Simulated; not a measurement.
All-electron atom: the einsteinium ion Es+ in [Xe] 4f14 5d10 5f12 6s1 6p6 7s1 (not the ground configuration).

Calculated with a radial shooting solver on a logarithmic mesh with Libxc functionals: scalar-relativistic Kohn-Sham, r2SCAN, spin-unpolarised, spherical densities, finite nucleus; meta-GGA in the generalised Kohn-Sham scheme; Fermi nuclear charge, rms radius 5.85 fm (estimated from 0.836 A^(1/3) + 0.57 fm).

Energy parts (hartree):
| part | energy |
|---|---|
| total | -33796.2829 |
| kinetic | 41071.8849 |
| electron-nucleus | -86759.3577 |
| Hartree | 12431.2593 |
| exchange-correlation | -540.0694 |

Orbitals (lengths in bohr, moments of r in powers of bohr; r(max) is where P^2 peaks; r(90%) holds 90 % of the orbital's charge):
[
 {"orbital": "1s", "occ.": "2", "eigenvalue (hartree)": "-5113.408", "r(max)": "0.007063", "r(90%)": "0.0228", "<r^4>": "1.313e-07", "<r^2>": "0.0002114"},
 {"orbital": "2s", "occ.": "2", "eigenvalue (hartree)": "-985.6487", "r(max)": "0.04295", "r(90%)": "0.0802", "<r^4>": "0.00001729", "<r^2>": "0.003124"},
 {"orbital": "2p", "occ.": "6", "eigenvalue (hartree)": "-795.9111", "r(max)": "0.03756", "r(90%)": "0.0799", "<r^4>": "0.00001709", "<r^2>": "0.002917"},
 {"orbital": "3s", "occ.": "2", "eigenvalue (hartree)": "-255.3153", "r(max)": "0.1222", "r(90%)": "0.194", "<r^4>": "0.0006068", "<r^2>": "0.02003"},
 {"orbital": "3p", "occ.": "6", "eigenvalue (hartree)": "-203.3762", "r(max)": "0.1268", "r(90%)": "0.207", "<r^4>": "0.0007703", "<r^2>": "0.02217"},
 {"orbital": "3d", "occ.": "10", "eigenvalue (hartree)": "-163.1809", "r(max)": "0.1042", "r(90%)": "0.195", "<r^4>": "0.0006029", "<r^2>": "0.01862"},
 {"orbital": "4s", "occ.": "2", "eigenvalue (hartree)": "-68.19984", "r(max)": "0.2712", "r(90%)": "0.406", "<r^4>": "0.01179", "<r^2>": "0.09096"},
 {"orbital": "4p", "occ.": "6", "eigenvalue (hartree)": "-51.23930", "r(max)": "0.2933", "r(90%)": "0.445", "<r^4>": "0.01702", "<r^2>": "0.1083"},
 {"orbital": "4d", "occ.": "10", "eigenvalue (hartree)": "-35.84736", "r(max)": "0.2959", "r(90%)": "0.471", "<r^4>": "0.02100", "<r^2>": "0.1173"},
 {"orbital": "4f", "occ.": "14", "eigenvalue (hartree)": "-20.20539", "r(max)": "0.2541", "r(90%)": "0.476", "<r^4>": "0.02170", "<r^2>": "0.1118"},
 {"orbital": "5s", "occ.": "2", "eigenvalue (hartree)": "-15.77520", "r(max)": "0.5546", "r(90%)": "0.817", "<r^4>": "0.1973", "<r^2>": "0.3761"},
 {"orbital": "5p", "occ.": "6", "eigenvalue (hartree)": "-10.39393", "r(max)": "0.6195", "r(90%)": "0.932", "<r^4>": "0.3325", "<r^2>": "0.4835"},
 {"orbital": "5d", "occ.": "10", "eigenvalue (hartree)": "-5.15083", "r(max)": "0.6908", "r(90%)": "1.10", "<r^4>": "0.6480", "<r^2>": "0.6553"},
 {"orbital": "5f", "occ.": "12", "eigenvalue (hartree)": "-0.40590", "r(max)": "0.8485", "r(90%)": "1.89", "<r^4>": "6.928", "<r^2>": "1.686"},
 {"orbital": "6s", "occ.": "1", "eigenvalue (hartree)": "-2.42261", "r(max)": "1.170", "r(90%)": "1.83", "<r^4>": "4.956", "<r^2>": "1.849"},
 {"orbital": "6p", "occ.": "6", "eigenvalue (hartree)": "-1.18435", "r(max)": "1.424", "r(90%)": "2.36", "<r^4>": "13.70", "<r^2>": "2.993"},
 {"orbital": "7s", "occ.": "1", "eigenvalue (hartree)": "-0.34189", "r(max)": "3.123", "r(90%)": "5.21", "<r^4>": "313.2", "<r^2>": "14.45"}
]

The highest occupied level is 7s at -9.303 eV. The electron density at the nucleus is 1.255e+07 e/bohr^3 (large components only).

Cost: the run behind this took 0.17 s of wall time on one thread (processor not recorded).
